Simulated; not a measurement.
Values are calculated unless marked as measured or tabulated.
Correlation energies from several functionals, in hartree. Species: Re [Xe] 4f14 5d5 6s2; Mt4+ [Rn] 5f14 6d5; Tc+ [Kr] 4d5 5s1; Hs+ [Rn] 5f14 6d5 7s2; Ar [Ar]. Code: a radial shooting solver on a logarithmic mesh with Libxc functionals. Model: non-relativistic Kohn-Sham, PBE, spin-polarised, spherical densities, point nucleus. Every spin shell is full or empty, so the densities are truly spherical. Functionals are evaluated on that one density, not self-consistently.

PW92: Re -7.6678; Mt4+ -11.601; Tc+ -3.8810; Hs+ -11.620; Ar -1.4238
VWN5: Re -7.7000; Mt4+ -11.646; Tc+ -3.8990; Hs+ -11.665; Ar -1.4302
PZ: Re -7.6677; Mt4+ -11.612; Tc+ -3.8727; Hs+ -11.631; Ar -1.4218
PBE: Re -4.4751; Mt4+ -7.0154; Tc+ -2.1176; Hs+ -7.0232; Ar -0.70446
PBEsol: Re -5.0207; Mt4+ -7.7940; Tc+ -2.4084; Hs+ -7.8106; Ar -0.81722
P86: Re -5.0398; Mt4+ -7.8343; Tc+ -2.4006; Hs+ -7.8576; Ar -0.80001
OP (B88): Re -3.8993; Mt4+ -5.8282; Tc+ -1.9626; Hs+ -5.8519; Ar -0.72581
TPSS: Re -4.4725; Mt4+ -7.0079; Tc+ -2.1154; Hs+ -7.0174; Ar -0.70890
revTPSS: Re -4.5136; Mt4+ -7.0517; Tc+ -2.1422; Hs+ -7.0665; Ar -0.72611
r2SCAN: Re -4.5552; Mt4+ -7.0526; Tc+ -2.1350; Hs+ -7.0939; Ar -0.69854
B95: Re -5.5422; Mt4+ -8.8045; Tc+ -2.5573; Hs+ -8.7971; Ar -0.81605

Timing: 5 timed runs behind this took 0.2 to 0.52 s of wall time each (median 0.44 s), on one thread (processor not recorded).
